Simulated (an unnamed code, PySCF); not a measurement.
Reaction R1 + R2 → P1, each structure at its B3LYP-D3(BJ)/def2-SVP stationary point, reached from a drawn start (curvature not checked).
R1: Cl5Nb (SMILES [Cl][Nb]([Cl])([Cl])([Cl])[Cl]), charge 0, multiplicity 1.
P1: Cl5H3NNb (SMILES [NH3+][Nb-]([Cl])([Cl])([Cl])([Cl])[Cl]), charge 0, multiplicity 1.
R2: NH3 (SMILES N), charge 0, multiplicity 1.

P less R. No zero-point or thermal terms; no spin–orbit coupling.

Frozen-core correlation throughout.

The values were computed with the unnamed code; PySCF for the D3/D4 terms. No computed number here is a measurement. Elements past Kr take the def2 small-core potentials, without spin–orbit coupling.

PBE/def2-TZVPP gives -97.9 kJ/mol for the reaction energy.

**Question.** Where do these levels fall relative to PBE: PBE-D3(BJ)/def2-TZVPP, r2SCAN/def2-TZVPP, B3LYP/def2-TZVPP, wB97M-V/def2-TZVPP, MP2/def2-QZVPP, CCSD(T)/def2-TZVPP.

**Answer.** PBE-D3(BJ)/def2-TZVPP -14.5; r2SCAN/def2-TZVPP -16.4; B3LYP/def2-TZVPP 7.2; wB97M-V/def2-TZVPP -25.0; MP2/def2-QZVPP -20.6; CCSD(T)/def2-TZVPP -19.4 kJ/mol. 1 of 6 lie above PBE; the widest gap is to wB97M-V/def2-TZVPP.
